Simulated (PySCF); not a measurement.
# Bonding in `C#CC(=O)N(C)CC`

Species: C6H9NO.
SMILES with atom numbers: `[CH:1]#[C:2][C:3](=[O:4])[N:5]([CH3:6])[CH2:7][CH3:8]` (hydrogens: H9 on C1; H10, H11, H12 on C6; H13, H14 on C7; H15, H16, H17 on C8)

Structure used (GFN2-xTB), in Å, numbered top down from 1:
```xyz
17
C6H9NO angstrom
C      2.476   -1.856    0.356
C      1.914   -0.804    0.221
C      1.424    0.536   -0.027
O      2.176    1.418   -0.399
N      0.099    0.714    0.188
C     -0.487    2.004   -0.084
C     -0.788   -0.353    0.591
C     -1.402   -1.083   -0.604
H      2.930   -2.794    0.492
H      0.313    2.682   -0.376
H     -0.984    2.390    0.808
H     -1.214    1.938   -0.897
H     -0.226   -1.065    1.201
H     -1.580    0.082    1.208
H     -1.974   -0.397   -1.223
H     -2.066   -1.869   -0.256
H     -0.618   -1.530   -1.211
```

Bond orders from the PBE0/pcSseg-1 density (PySCF). Isolated species at its GFN2-xTB geometry (one conformer only).

**Question.** How far do the computed orders between heavy atoms stray from the drawn ones?

**Answer.** The largest departure is 0.521, at C1–C2 (drawn triple, 2.479). Drawn single, order above 1.12: C3–N5 (1.131). Drawn double or triple, more than 0.30 short of the drawn order: C1–C2 (2.479).

**Question.** Set the Mayer orders of the bonds between heavy atoms beside their lengths.

**Answer.** 
```
 bond  drawn as  length (Å)  Mayer order
C1–C2    triple       1.200        2.479
C2–C3    single       1.449        0.929
C3–O4    double       1.217        1.886
C3–N5    single       1.354        1.131
N5–C6    single       1.442        0.935
N5–C7    single       1.445        0.924
C7–C8    single       1.528        1.054
```

By pair of heavy elements: C–C: lowest C2–C3 (0.929, 1.449 Å), highest C1–C2 (2.479, 1.200 Å); in 1 of the 3 pairs the longer bond (by over 0.003 Å) has the higher order (by 0.02 or more). C–N: lowest N5–C7 (0.924, 1.445 Å), highest C3–N5 (1.131, 1.354 Å).

**Question.** And the bonds to hydrogen?

**Answer.** C–H: 0.94 to 1.12 (9 bonds).

**Question.** Sum the orders of all bonds at each heavy atom with more than one neighbour and set the sums beside the valence in the SMILES.

**Answer.** C1 3.602 (drawn 4), C2 3.408 (drawn 4), C3 3.946 (drawn 4), N5 2.990 (drawn 3), C6 3.804 (drawn 4), C7 3.861 (drawn 4), C8 3.942 (drawn 4). Orders between atoms that aren't bonded are not in these sums.

Mayer orders depend on the basis set.

Run time: the PBE0/pcSseg-1 NMR shielding run behind this (17 atoms in its input) needed 36 s of wall time on one thread (processor not recorded).
